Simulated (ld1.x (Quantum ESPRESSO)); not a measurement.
# Pa (Z = 91): TM pseudisation with PBEsol, scalar-relativistic reference atom.

ld1.x (Quantum ESPRESSO) 7.5 was run on this input:

```
&input
   title='Pa', zed=91., rel=1, dft='PBESOL', iswitch=3,
   config='[Rn] 5f2 6d1 7s1 7p1',
   nld=4, rlderiv=4.55, eminld=-5.0, emaxld=5.0, deld=0.02
 /
 &inputp
   pseudotype=2, tm=.true., lloc=1,
   nlcc=.false.,
   file_pseudopw='Pa.UPF', file_wfcaegen='ae.wfc', file_wfcncgen='nc.wfc', file_beta='beta', file_chi='chi'
 /
4
6S  1  0   2.00   0.00  1.95  1.95  0.0
6D  3  2   1.00   0.00  4.20  4.20  0.0
5F  4  3   2.00   0.00  1.35  1.35  0.0
6P  2  1   6.00   0.00  2.55  2.55  0.0
 &test
   configts(1)='5f2 6s2 6p6 6d1 7s1 7p1'
 /
```

Command:

```bash
ld1.x < Pa.in > Pa.out
```

Output (shortened: banner, matrices, multipoles, cross overlaps and the repeated all-electron block are left out):

```
Program LD1 v.7.5
     --------------------------- All-electron run ----------------------------

     Pa
     scalar relativistic calculation

     atomic number is 91.00
     dft =PBESOL   lsd =0 sic =0 latt =0  beta=0.20 tr2=1.0E-14
     Exchange-correlation= PBESOL
                           (   1   4  10   8   0   0   0)
     mesh =1291 r(mesh) = 100.90107 a.u. xmin = -7.00 dx = 0.01250
     1 Ry =  13.60569312 eV, c = 137.03599908

     n l     nl                  e(Ry)          e(Ha)          e(eV)
     1 0     1S 1( 2.00)     -8306.7734     -4153.3867   -113019.4091
     2 0     2S 1( 2.00)     -1546.7374      -773.3687    -21044.4340
     2 1     2P 1( 6.00)     -1289.1214      -644.5607    -17539.3900
     3 0     3S 1( 2.00)      -389.0604      -194.5302     -5293.4360
     3 1     3P 1( 6.00)      -317.3867      -158.6933     -4318.2658
     4 0     4S 1( 2.00)       -98.4328       -49.2164     -1339.2459
     4 1     4P 1( 6.00)       -75.0214       -37.5107     -1020.7176
     3 2     3D 1(10.00)      -254.3374      -127.1687     -3460.4362
     5 0     5S 1( 2.00)       -21.7526       -10.8763      -295.9591
     5 1     5P 1( 6.00)       -14.5658        -7.2829      -198.1776
     4 2     4D 1(10.00)       -51.1658       -25.5829      -696.1461
     6 0     6S 1( 2.00)        -3.4616        -1.7308       -47.0981
     5 2     5D 1(10.00)        -6.9391        -3.4696       -94.4114
     4 3     4F 1(14.00)       -25.7424       -12.8712      -350.2431
     6 1     6P 1( 6.00)        -1.7467        -0.8734       -23.7653
     5 3     5F 1( 2.00)        -0.2713        -0.1357        -3.6919
     6 2     6D 1( 1.00)        -0.2511        -0.1255        -3.4159
     7 0     7S 1( 1.00)        -0.3682        -0.1841        -5.0103
     7 1     7P 1( 1.00)        -0.1320        -0.0660        -1.7961

     final scf error:  2.8E-15 reached in  41 iterations

     Etot =  -54398.200660 Ry,  -27199.100330 Ha, -740125.224625 eV

     Ekin =   63763.931529 Ry,   31881.965764 Ha,  867552.484699 eV
     Encl = -137532.449758 Ry,  -68766.224879 Ha,-1871224.305865 eV
     Eh   =   20282.266325 Ry,   10141.133163 Ha,  275954.291458 eV
     Exc  =    -911.948756 Ry,    -455.974378 Ha,  -12407.694917 eV

     normalization and overlap integrals

     s(1S/1S) =  1.000000  <r> =   0.0139  <r2> =    0.0003  r(max) =   0.0082
     s(2S/2S) =  1.000000  <r> =   0.0582  <r2> =    0.0040  r(max) =   0.0492
     s(2P/2P) =  1.000000  <r> =   0.0541  <r2> =    0.0036  r(max) =   0.0419
     s(3S/3S) =  1.000000  <r> =   0.1502  <r2> =    0.0259  r(max) =   0.1390
     s(3P/3P) =  1.000000  <r> =   0.1543  <r2> =    0.0276  r(max) =   0.1407
     s(4S/4S) =  1.000000  <r> =   0.3259  <r2> =    0.1198  r(max) =   0.3093
     s(4P/4P) =  1.000000  <r> =   0.3507  <r2> =    0.1396  r(max) =   0.3293
     s(3D/3D) =  1.000000  <r> =   0.1403  <r2> =    0.0230  r(max) =   0.1152
     s(5S/5S) =  1.000000  <r> =   0.6817  <r2> =    0.5193  r(max) =   0.6467
     s(5P/5P) =  1.000000  <r> =   0.7680  <r2> =    0.6618  r(max) =   0.7147
     s(4D/4D) =  1.000000  <r> =   0.3643  <r2> =    0.1527  r(max) =   0.3334
     s(6S/6S) =  1.000000  <r> =   1.5080  <r2> =    2.5394  r(max) =   1.3863
     s(5D/5D) =  1.000000  <r> =   0.9069  <r2> =    0.9343  r(max) =   0.8201
     s(4F/4F) =  1.000000  <r> =   0.3623  <r2> =    0.1539  r(max) =   0.2906
     s(6P/6P) =  1.000000  <r> =   1.8590  <r2> =    3.8882  r(max) =   1.6514
     s(5F/5F) =  1.000000  <r> =   1.5909  <r2> =    3.2287  r(max) =   1.1070
     s(6D/6D) =  1.000000  <r> =   3.1949  <r2> =   12.1151  r(max) =   2.4330
     s(7S/7S) =  1.000000  <r> =   4.0450  <r2> =   18.4523  r(max) =   3.4961
     s(7P/7P) =  1.000000  <r> =   5.8030  <r2> =   38.2664  r(max) =   4.8995

     ------------------------ End of All-electron run ------------------------

     --------------------- Generating NC pseudopotential ---------------------

      Generating local pot.: lloc=1, matching radius rcloc =   2.5500

      Wfc   6S  rcut= 1.943  Using Troullier-Martins method

      Wfc   6D  rcut= 4.217  Using Troullier-Martins method

      Wfc   5F  rcut= 1.335  Using Troullier-Martins method

       Warning: n=3, l=1 expected 1 nodes, found 0
       Setting wfc to zero for this iteration
       (This warning will only be printed once per wavefunction)

     ------------------- End of pseudopotential generation -------------------

     Computing logarithmic derivative in   4.57410

       Warning: n=1, l=0 expected 0 nodes, found 1
       Setting wfc to zero for this iteration
       (This warning will only be printed once per wavefunction)

       Warning: n=3, l=2 expected 0 nodes, found 1
       Setting wfc to zero for this iteration
       (This warning will only be printed once per wavefunction)

       Warning: n=4, l=3 expected 0 nodes, found 1
       Setting wfc to zero for this iteration
       (This warning will only be printed once per wavefunction)

     Message from routine run_pseudo:
     Warning: convergence not achieved
     Computing logarithmic derivative in   4.57410
     Computing the partial wave expansion
     R is outside the sphere for l=    0 j= 0.00
       no projector for channel:   1
     R is outside the sphere for l=    2 j= 0.00
     R is outside the sphere for l=    3 j= 0.00

     ---------------------- Testing the pseudopotential ----------------------

     Pa
     scalar relativistic calculation

     atomic number is 91.00   valence charge is 13.00
     dft =PBESOL   lsd =0 sic =0 latt =0  beta=0.20 tr2=1.0E-14
     mesh =1291 r(mesh) = 100.90107 xmin = -7.00 dx = 0.01250

     n l     nl             e AE (Ry)        e PS (Ry)    De AE-PS (Ry)
     4 3     5F   1( 2.00)       -0.27135       -0.27127       -0.00007
     1 0     6S   1( 2.00)       -3.46165       -3.46165        0.00001
     2 1     6P   1( 6.00)       -1.74672       -1.74672        0.00000
     3 2     6D   1( 1.00)       -0.25107       -0.25107        0.00000
     2 0     7S   1( 1.00)       -0.36825       -0.45523        0.08699  !
     3 1     7P   1( 1.00)       -0.13201       -0.13201        0.00000

     eps = 6.9E-11  iter =201

     Etot =  -54398.200660 Ry,  -27199.100330 Ha, -740125.224625 eV
     Etotps =   -82.298383 Ry,     -41.149192 Ha,   -1119.726550 eV

     Ekin =      34.121101 Ry,      17.060551 Ha,     464.241234 eV
     Encl =    -158.554011 Ry,     -79.277005 Ha,   -2157.237213 eV
     Ehrt =      66.571471 Ry,      33.285736 Ha,     905.751009 eV
     Ecxc =     -10.026275 Ry,      -5.013138 Ha,    -136.414421 eV
     Epseu=     -14.410670 Ry,      -7.205335 Ha,    -196.067159 eV

     ---------------------- End of pseudopotential test ----------------------
```

Generation and configuration tests took about 8.9 s on one core of a shared server CPU.
